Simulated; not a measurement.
`BOCCC` + `CN(C)[SiH2]S` → `BN(C)[SiH2]S` + `CCCOC`  (formal exchange of groups at a B–O bond)

Calculated with an electronic-structure code (gas phase, PBE0-D4/def2-TZVP geometries, no zero-point term in ΔE). CBS: MP2 limit from def2 TZ/QZ plus the TZ coupled-cluster correction, frozen cores. Functionals use def2-TZVPP. B3LYP here is the variant with VWN-RPA as its local correlation; programs differ in this. One conformer a species, not always the lowest.

```json
{"level": "r2SCAN-D4", "ΔE (kcal/mol)": "6.9", "difference from CCSD(T)/CBS": "-0.3"}
{"level": "PBE0-D4", "ΔE (kcal/mol)": "6.9", "difference from CCSD(T)/CBS": "-0.3"}
{"level": "B3LYP-D4", "ΔE (kcal/mol)": "7.5", "difference from CCSD(T)/CBS": "0.3"}
{"level": "ωB97M-V", "ΔE (kcal/mol)": "7.0", "difference from CCSD(T)/CBS": "-0.2"}
{"level": "r2SCAN", "ΔE (kcal/mol)": "6.9", "difference from CCSD(T)/CBS": "-0.3"}
{"level": "B3LYP", "ΔE (kcal/mol)": "7.4", "difference from CCSD(T)/CBS": "0.2"}
{"level": "HF/def2-TZVPP", "ΔE (kcal/mol)": "7.7", "difference from CCSD(T)/CBS": "0.5"}
{"level": "MP2/def2-TZVPP", "ΔE (kcal/mol)": "7.5", "difference from CCSD(T)/CBS": "0.3"}
{"level": "SCS-MP2/def2-TZVPP", "ΔE (kcal/mol)": "7.4", "difference from CCSD(T)/CBS": "0.2"}
{"level": "CCSD/def2-TZVPP", "ΔE (kcal/mol)": "7.1", "difference from CCSD(T)/CBS": "-0.1"}
{"level": "CCSD(T)/def2-TZVPP", "ΔE (kcal/mol)": "6.9", "difference from CCSD(T)/CBS": "-0.3"}
{"level": "MP2/def2-QZVPP", "ΔE (kcal/mol)": "7.7", "difference from CCSD(T)/CBS": "0.5"}
{"level": "SCS-MP2/def2-QZVPP", "ΔE (kcal/mol)": "7.6", "difference from CCSD(T)/CBS": "0.4"}
{"level": "HF/CBS(def2)", "ΔE (kcal/mol)": "7.9", "difference from CCSD(T)/CBS": "0.7"}
{"level": "MP2/CBS(def2)", "ΔE (kcal/mol)": "7.8", "difference from CCSD(T)/CBS": "0.6"}
{"level": "CCSD/CBS(def2)", "ΔE (kcal/mol)": "7.3", "difference from CCSD(T)/CBS": "0.1"}
{"level": "CCSD(T)/CBS", "ΔE (kcal/mol)": "7.2", "difference from CCSD(T)/CBS": "0"}
```

Largest T1 diagnostic among the species: 0.012.

CCSD(T)/CBS has its own doubt, a few kJ/mol and more with outer-core shells, so smaller differences from it don't rank the levels.

Wall-clock times of runs on species here (13 to 15 atoms): PBE0-D4/def2-TZVPP single point (4 runs), 2.4 to 4.4 s each; r2SCAN-D4/def2-TZVPP single point (4 runs), 4.1 to 7 s each; B97M-V/def2-TZVPP single point, 11 s; PBE0-D4/def2-TZVP relaxation (4 runs), 23 to 43 s each; MP2/def2-QZVPP single point (4 runs), 22 to 45 s each; CCSD(T)/def2-TZVPP single point (4 runs), 3.1 to 14 min each. They ran on 4 threads of Arm Neoverse V1 or Arm Neoverse V2. The hosts were shared, so the times are rough. The program was a development build.
